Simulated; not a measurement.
Ionisation ladder of promethium, from Pm I to Pm VI. Each ion is in the ground configuration listed by NIST, and IE = E(next ion) - E(this ion). Calculated with a radial shooting solver on a logarithmic mesh with Libxc functionals: scalar-relativistic Kohn-Sham, PBE, spin-polarised, spherical densities, finite nucleus; open shells are filled with parallel spins first (spin-orbit coupling, left out, can overturn this in heavy ions); Fermi nuclear charge, rms radius 4.962 fm.

| species | configuration | E (hartree) | IE, Delta-SCF (eV) | -e(HOMO) (eV) | HOMO | <r> HOMO (bohr) | IE, NIST (eV) | kind | error (eV) |
|---|---|---|---|---|---|---|---|---|---|
| Pm I | [Xe] 4f5 6s2 | -10020.1236 | 5.513 | 3.158 | 4f up | 1.04 | 5.582 | exp. | -0.068 |
| Pm II | [Xe] 4f5 6s1 | -10019.9210 | 11.215 | 8.683 | 6s up | 3.91 | 10.94 | semi-emp. | +0.277 |
| Pm III | [Xe] 4f5 | -10019.5089 | 24.360 | 16.297 | 4f up | 1.02 | 22.4 | semi-emp. | +1.920 |
| Pm IV | [Xe] 4f4 | -10018.6137 | 42.234 | 32.832 | 4f up | 0.928 | 41.2 | semi-emp. | +1.064 |
| Pm V | [Xe] 4f3 | -10017.0616 | 69.785 | 51.925 | 4f up | 0.867 | - |  | - |
| Pm VI | [Kr] 4d10 4f3 5s2 5p5 | -10014.4970 | 83.235 | 67.836 | 4f up | 0.853 | 85 | theory | -1.765 |

Reference values: NIST Atomic Spectra Database (exp. = measured, semi-emp. = semi-empirical, theory = theoretical value adopted there). Errors are taken from the NIST values before rounding. The ionisation energy per charge of the ion left behind rises most, in proportion, at Pm III ([Xe] 4f5), from 5.607 to 8.120 eV. Against the entries that are not theoretical the mean signed error is +3.1 % and the largest +8.6 %. Open shells are spherical and high-spin; term and fine-structure splittings are not resolved. Spin-orbit splitting is averaged out at the scalar-relativistic level. No tabulated value is given for the 4+ ions of Nd, Pm and Eu to Yb, where it belongs to another shell than the one emptied here.

Run times: 7 timed runs behind this took 0.24 to 4 s of wall time each (median 0.26 s), on one thread (processor not recorded).
